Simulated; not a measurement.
A set of 12 reactions (ligand exchange), with CCSD(T)/CBS values in kJ/mol:

| reaction | ΔE |
| --- | --- |
| `[OH][MgH]` + NH₃ → `[NH2][MgH]` + H₂O | 66.0 |
| `BN[SiH2][SiH3]` + `[OH][GaH2]` → `[SiH3][O][GaH2]` + `BN[SiH3]` | -103.5 |
| `C[CH2][GeH2][CH3]` + `BO` → `B[O][GeH2][CH3]` + `CC` | -47.9 |
| `[NH2][W](=[O])(=[O])[OH]` + NH₃ → `[NH2][W]([NH2])(=[O])=[O]` + H₂O | 25.9 |
| `[CH3][Ge][O][SiH3]` + `[OH][Mg][OH]` → `[OH][Mg][O][SiH3]` + `[CH3][Ge][OH]` | -25.5 |
| `[CH3][AlH][Te][SiH3]` + HBr → `[CH3][AlH][Br]` + `[SiH3][TeH]` | -39.2 |
| `CCBS[SiH3]` + CH₃NH₂ → `CCBNC` + `[SiH3]S` | -59.4 |
| `Cl[SiH2]BBr` + `CC=N` → `C/C=N\[SiH2]Cl` + `BBr` | -62.8 |
| `[CH3][GeH2][B](O)O` + H₂Se → `[CH3][GeH2][SeH]` + `OBO` | -83.6 |
| `BBC` + `C=C=N` → `BN=C=C` + `BC` | -130.7 |
| `CC[Se]C` + PH₃ → `C[Se]P` + `CC` | -57.9 |
| `O=C=[N][InH][Cl]` + HI → `[Cl][InH][I]` + `N=C=O` | -80.2 |

Gas-phase electronic energies from the program, PBE0-D4/def2-TZVP geometries. CBS: MP2 limit from def2 TZ/QZ plus the TZ coupled-cluster correction, frozen cores. This one scheme is used for every species. DFT in def2-TZVPP. B3LYP here is the variant with VWN-RPA as its local correlation; programs differ in this. Elements past krypton have def2 core potentials. For Br, Ga, Ge, I, In, Mg, Se, Te, W outer-core shells are correlated without core-valence functions, which leaves a few kJ/mol of doubt a bond. Scalar relativity is left out up to krypton. Each species was taken in one conformer, which may not be the lowest.

Problem. Give the mean, mean absolute and largest difference (level minus CCSD(T)/CBS, kJ/mol) for: r2SCAN-D4, PBE0-D4, B3LYP-D4, ωB97X-V, ωB97M-V, B2PLYP, PBE, r2SCAN, B3LYP, MP2/def2-TZVPP, MP2/def2-QZVPP, SCS-MP2/def2-QZVPP, HF/CBS(def2), CCSD/CBS(def2). (Estimate.)

Solution. The program gave:
| level | mean | mean absolute | largest |
| --- | --- | --- | --- |
| r2SCAN-D4 | -0.4 | 3.6 | 9.2 |
| PBE0-D4 | 1.4 | 4.1 | 17.8 |
| B3LYP-D4 | -2.2 | 4.1 | -7.8 |
| ωB97X-V | 0.7 | 3.0 | 7.5 |
| ωB97M-V | -1.1 | 2.6 | 5.7 |
| B2PLYP | -2.9 | 4.7 | -8.5 |
| PBE | 2.6 | 6.0 | 27.4 |
| r2SCAN | -0.7 | 3.9 | 9.7 |
| B3LYP | -3.4 | 5.3 | -12.2 |
| MP2/def2-TZVPP | -1.6 | 4.3 | -9.7 |
| MP2/def2-QZVPP | -2.2 | 3.9 | -9.7 |
| SCS-MP2/def2-QZVPP | -2.7 | 4.4 | -14.2 |
| HF/CBS(def2) | -9.0 | 11.7 | -34.3 |
| CCSD/CBS(def2) | -0.9 | 1.5 | -4.1 |

The largest T1 diagnostic in the set is 0.022, for `[NH2][W](=[O])(=[O])[OH]` (customary mark 0.02).

CCSD(T)/CBS is a level of theory with its own doubt, and the functionals carry their triple-zeta basis error, so these figures describe this set and don't rank the functionals.

Wall-clock times of runs on species here (2 to 15 atoms): PBE0-D4/def2-TZVPP single point (45 runs), 0.2 to 6.5 s each on 2 to 4 threads; r2SCAN-D4/def2-TZVPP single point (45 runs), 0.45 to 8 s each on 2 to 4 threads; wB97X-V/def2-TZVPP single point (45 runs), 0.5 to 16 s each on 2 to 4 threads; CCSD(T)/def2-QZVPP single point (19 runs), 1.4 s to 4.8 min each on 2 to 4 threads, plus one NVIDIA H100 GPU for 5 of the runs; PBE0-D4/def2-TZVP relaxation (45 runs), 0.8 to 72 s each on 2 to 4 threads; PBE0-D4/def2-TZVP vibrational analysis (40 runs), 0.8 s to 7.9 min each on 2 to 4 threads. They ran on various AMD EPYC, Arm Neoverse and Intel Xeon processors (where recorded). Some hosts and some GPUs were shared, and the program was a development build.
